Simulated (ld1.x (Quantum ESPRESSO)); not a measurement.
arsenic: TM pseudisation with PBE, scalar-relativistic reference atom.

| Quantity | Value |
| --- | --- |
| Element | As (Z = 33) |
| Generator | ld1.x (Quantum ESPRESSO) 7.5 |
| Type | norm-conserving Troullier–Martins (Kleinman–Bylander form) |
| Functional | PBE |
| Relativity | scalar-relativistic |
| Frozen core | [Ar] |
| Valence charge | 15 |
| Reference configuration | 3d10 4s2 4p3 |
| Partial waves | 4s (bound): rc 1.75 bohr; 3d (bound): rc 0.75 bohr; 4p (bound): rc 1.40 bohr |
| Local potential | the p channel |
| Core correction | none |

All-electron outer shells of the reference configuration (PBE, scalar-relativistic, ld1.x):

```json
{"shell": "3s", "level (eV)": "-190.31", "outermost node (bohr)": "0.25", "outermost maximum (bohr)": "0.52"}
{"shell": "3p", "level (eV)": "-133.68", "outermost node (bohr)": "0.22", "outermost maximum (bohr)": "0.52"}
{"shell": "3d", "level (eV)": "-40.65", "outermost node (bohr)": "–", "outermost maximum (bohr)": "0.47"}
{"shell": "4s", "level (eV)": "-14.49", "outermost node (bohr)": "0.73", "outermost maximum (bohr)": "1.61"}
{"shell": "4p", "level (eV)": "-5.19", "outermost node (bohr)": "0.78", "outermost maximum (bohr)": "2.00"}
```

(1) Estimate the cutoffs (Ry, on a coarse ladder) from which the occupation-weighted sum of valence levels, in a spherical-Bessel basis at the reference potential, stays within 10 and 1 mRy of its value at 400 Ry.

(2) What does a ghost test show?

(3) Which valence shell sets the plane-wave cutoff?

(4) Tests: 3d10 4s2 4p2; 3d10 4s2 4p1; 3d10 4s2 4p0; 3d10 4s1 4p4; 3d10 4s2 4p3.3; 3d10 4s1 4p3; 3d9 4s2 4p4. Which has the largest error in its energy relative to the reference configuration, and how large is it?

Results:

(1) over 300 Ry and over 300 Ry.

(2) Ghost state, extra bound levels that the all-electron valence spectrum of the same l lacks: s at -3734.1 eV. A true bound ghost makes a file unfit for plane-wave use.

(3) 3d: its level needs over 300 Ry to come within 1 mRy, against 60 Ry for 4p.

(4) 3d9 4s2 4p4, with -1031 meV (all-electron minus pseudo) on +40.10 eV.

Time and hardware: the calculation behind this needed 1.8 s (wall time) on one thread (processor not recorded).
